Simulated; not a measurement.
Values are calculated unless marked as measured or tabulated.
All-electron atom: neutral protactinium in [Rn] 5f2 6d1 7s2 (the NIST ground configuration).

Level of theory: scalar-relativistic Kohn-Sham, PBEsol, spin-unpolarised, spherical densities, finite nucleus; Fermi nuclear charge, rms radius 5.6995 fm (a radial shooting solver on a logarithmic mesh with Libxc functionals).

Energy parts (eV):
| part | energy |
|---|---|
| total | -739711.87 |
| kinetic | 864886.48 |
| electron-nucleus | -1868245.10 |
| Hartree | 276050.72 |
| exchange-correlation | -12403.98 |

Orbitals (lengths in bohr, moments of r in powers of bohr; r(90%) holds 90 % of the orbital's charge):
| orbital | occ. | eigenvalue (eV) | r(90%) | <1/r> |
|---|---|---|---|---|
| 1s | 2 | -112852.1 | 0.0257 | 120.2 |
| 2s | 2 | -21015.27 | 0.0910 | 28.32 |
| 2p | 6 | -17538.96 | 0.0885 | 23.81 |
| 3s | 2 | -5285.562 | 0.221 | 10.45 |
| 3p | 6 | -4317.207 | 0.231 | 9.180 |
| 3d | 10 | -3459.336 | 0.217 | 8.529 |
| 4s | 2 | -1336.156 | 0.466 | 4.558 |
| 4p | 6 | -1019.472 | 0.506 | 4.022 |
| 4d | 10 | -694.8836 | 0.539 | 3.633 |
| 4f | 14 | -348.9640 | 0.562 | 3.287 |
| 5s | 2 | -294.1906 | 0.963 | 2.045 |
| 5p | 6 | -196.8713 | 1.09 | 1.766 |
| 5d | 10 | -93.0948 | 1.32 | 1.457 |
| 5f | 2 | -2.3853 | 2.69 | 0.8518 |
| 6s | 2 | -45.6521 | 2.14 | 0.8714 |
| 6p | 6 | -22.4274 | 2.69 | 0.6927 |
| 6d | 1 | -2.3921 | 5.26 | 0.3908 |
| 7s | 2 | -4.1882 | 6.01 | 0.3035 |

The highest occupied level is 5f at -2.385 eV. The density falls to 0.001 e/bohr^3 at r = 5.42 bohr. Summed over all electrons, <r^2> = 106.4 bohr^2, which gives a Langevin (diamagnetic) susceptibility term of -84.3 x 10^-6 cm^3/mol. The electron density at the nucleus is 6.289e+06 e/bohr^3 (large components only).

The run behind this needed 0.24 s (wall time) on one thread of Arm Neoverse N1. The host was shared, so the time is rough.
